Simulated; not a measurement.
Neutral uranium, 92 electrons, occupied as [Rn] 5f2.25 6d1.75 7s2 (fractional occupations, a model configuration).

All-electron calculation, Dirac Kohn-Sham, PBE, spin-unpolarised, spherical densities, finite nucleus; open shells are shared between the two j in proportion to 2j + 1; Fermi nuclear charge, rms radius 5.8571 fm. Program: a radial shooting solver on a logarithmic mesh with Libxc functionals.

Energy parts (Ry):
part                        energy
total                  -56129.6202
kinetic                 68632.3835
electron-nucleus      -144728.4138
Hartree                 20922.8065
exchange-correlation     -956.3965

Orbitals (lengths in bohr, moments of r in powers of bohr; <r^-3> diverges for s and p1/2; r(90%) holds 90 % of the orbital's charge):
[
 {"orbital": "1s1/2", "occ.": "2", "eigenvalue (Ry)": "-8500.013", "<r>": "0.01366", "<r^-3>": "-", "r(90%)": "0.0253", "small-component weight": "1.27e-01"},
 {"orbital": "2s1/2", "occ.": "2", "eigenvalue (Ry)": "-1587.813", "<r>": "0.05656", "<r^-3>": "-", "r(90%)": "0.0895", "small-component weight": "3.00e-02"},
 {"orbital": "2p1/2", "occ.": "2", "eigenvalue (Ry)": "-1532.747", "<r>": "0.04577", "<r^-3>": "-", "r(90%)": "0.0775", "small-component weight": "3.02e-02"},
 {"orbital": "2p3/2", "occ.": "4", "eigenvalue (Ry)": "-1251.495", "<r>": "0.05599", "<r^-3>": "35330", "r(90%)": "0.0910", "small-component weight": "2.55e-02"},
 {"orbital": "3s1/2", "occ.": "2", "eigenvalue (Ry)": "-401.0136", "<r>": "0.1472", "<r^-3>": "-", "r(90%)": "0.217", "small-component weight": "1.03e-02"},
 {"orbital": "3p1/2", "occ.": "2", "eigenvalue (Ry)": "-375.6001", "<r>": "0.1382", "<r^-3>": "-", "r(90%)": "0.209", "small-component weight": "1.03e-02"},
 {"orbital": "3p3/2", "occ.": "4", "eigenvalue (Ry)": "-310.8036", "<r>": "0.1566", "<r^-3>": "8763", "r(90%)": "0.235", "small-component weight": "8.89e-03"},
 {"orbital": "3d3/2", "occ.": "4", "eigenvalue (Ry)": "-269.9339", "<r>": "0.1351", "<r^-3>": "1559", "r(90%)": "0.210", "small-component weight": "8.79e-03"},
 {"orbital": "3d5/2", "occ.": "6", "eigenvalue (Ry)": "-256.7826", "<r>": "0.1405", "<r^-3>": "1200", "r(90%)": "0.217", "small-component weight": "8.44e-03"},
 {"orbital": "4s1/2", "occ.": "2", "eigenvalue (Ry)": "-102.3510", "<r>": "0.3201", "<r^-3>": "-", "r(90%)": "0.459", "small-component weight": "3.73e-03"},
 {"orbital": "4p1/2", "occ.": "2", "eigenvalue (Ry)": "-90.82777", "<r>": "0.3183", "<r^-3>": "-", "r(90%)": "0.462", "small-component weight": "3.64e-03"},
 {"orbital": "4p3/2", "occ.": "4", "eigenvalue (Ry)": "-73.93578", "<r>": "0.3548", "<r^-3>": "2311", "r(90%)": "0.513", "small-component weight": "3.11e-03"},
 {"orbital": "4d3/2", "occ.": "4", "eigenvalue (Ry)": "-55.41668", "<r>": "0.3516", "<r^-3>": "385.5", "r(90%)": "0.521", "small-component weight": "2.90e-03"},
 {"orbital": "4d5/2", "occ.": "6", "eigenvalue (Ry)": "-52.30861", "<r>": "0.3626", "<r^-3>": "288.7", "r(90%)": "0.536", "small-component weight": "2.77e-03"},
 {"orbital": "4f5/2", "occ.": "6", "eigenvalue (Ry)": "-27.97961", "<r>": "0.3520", "<r^-3>": "71.16", "r(90%)": "0.546", "small-component weight": "2.43e-03"},
 {"orbital": "4f7/2", "occ.": "8", "eigenvalue (Ry)": "-27.16994", "<r>": "0.3575", "<r^-3>": "66.60", "r(90%)": "0.554", "small-component weight": "2.38e-03"},
 {"orbital": "5s1/2", "occ.": "2", "eigenvalue (Ry)": "-22.91031", "<r>": "0.6679", "<r^-3>": "-", "r(90%)": "0.943", "small-component weight": "1.20e-03"},
 {"orbital": "5p1/2", "occ.": "2", "eigenvalue (Ry)": "-18.42682", "<r>": "0.6947", "<r^-3>": "-", "r(90%)": "0.989", "small-component weight": "1.11e-03"},
 {"orbital": "5p3/2", "occ.": "4", "eigenvalue (Ry)": "-14.42988", "<r>": "0.7733", "<r^-3>": "544.9", "r(90%)": "1.10", "small-component weight": "9.25e-04"},
 {"orbital": "5d3/2", "occ.": "4", "eigenvalue (Ry)": "-7.82573", "<r>": "0.8660", "<r^-3>": "75.14", "r(90%)": "1.26", "small-component weight": "7.35e-04"},
 {"orbital": "5d5/2", "occ.": "6", "eigenvalue (Ry)": "-7.23038", "<r>": "0.8938", "<r^-3>": "55.54", "r(90%)": "1.30", "small-component weight": "6.96e-04"},
 {"orbital": "5f5/2", "occ.": "0.964286", "eigenvalue (Ry)": "-0.43707", "<r>": "1.407", "<r^-3>": "6.118", "r(90%)": "2.27", "small-component weight": "3.13e-04"},
 {"orbital": "5f7/2", "occ.": "1.28571", "eigenvalue (Ry)": "-0.37137", "<r>": "1.449", "<r^-3>": "5.564", "r(90%)": "2.35", "small-component weight": "2.98e-04"},
 {"orbital": "6s1/2", "occ.": "2", "eigenvalue (Ry)": "-3.64252", "<r>": "1.464", "<r^-3>": "-", "r(90%)": "2.08", "small-component weight": "2.97e-04"},
 {"orbital": "6p1/2", "occ.": "2", "eigenvalue (Ry)": "-2.32849", "<r>": "1.632", "<r^-3>": "-", "r(90%)": "2.34", "small-component weight": "2.39e-04"},
 {"orbital": "6p3/2", "occ.": "4", "eigenvalue (Ry)": "-1.65354", "<r>": "1.864", "<r^-3>": "88.26", "r(90%)": "2.69", "small-component weight": "1.84e-04"},
 {"orbital": "6d3/2", "occ.": "0.7", "eigenvalue (Ry)": "-0.24028", "<r>": "2.970", "<r^-3>": "5.569", "r(90%)": "4.65", "small-component weight": "7.26e-05"},
 {"orbital": "6d5/2", "occ.": "1.05", "eigenvalue (Ry)": "-0.19813", "<r>": "3.166", "<r^-3>": "3.804", "r(90%)": "4.98", "small-component weight": "6.38e-05"},
 {"orbital": "7s1/2", "occ.": "2", "eigenvalue (Ry)": "-0.33140", "<r>": "3.956", "<r^-3>": "-", "r(90%)": "5.78", "small-component weight": "3.89e-05"}
]

The highest occupied level is 6d5/2 at -2.696 eV. Summed over all electrons, <r^2> = 106.1 bohr^2, which gives a Langevin (diamagnetic) susceptibility term of -84 x 10^-6 cm^3/mol.

Cost: the calculation behind this took 0.23 s on one thread of Intel Xeon Platinum 8488C. The host was shared with other jobs.
